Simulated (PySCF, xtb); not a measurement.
Al(Me)2(PH2) (C₂H₈AlP), SMILES [CH3][Al]([CH3])[PH2]. Other conformers were not sampled.

Harmonic wavenumbers (cm⁻¹) from GFN2-xTB (xtb) at its own minimum, in rising order: 48, 74, 77, 107, 110, 165, 382, 454, 459, 472, 527, 537, 593, 623, 686, 1126, 1297, 1304, 1446, 1452, 1454, 1457, 2177, 2248, 2906, 2906, 2918, 2920, 2930, 2934.

Problem. What does PBE-D3(BJ)/def2-SVP in PySCF give at its own minimum? (The exact figures need the calculation; the answer reports its results.)

Solution. 10, 25, 109, 140, 150, 157, 365, 445, 534, 546, 580, 605, 652, 703, 721, 1044, 1159, 1161, 1370, 1370, 1375, 1380, 2312, 2333, 2957, 2958, 3042, 3045, 3070, 3072. Paired by order, the mean absolute difference is 73 cm⁻¹ and the zero-point energies are 52.6 and 53.5 kcal/mol.
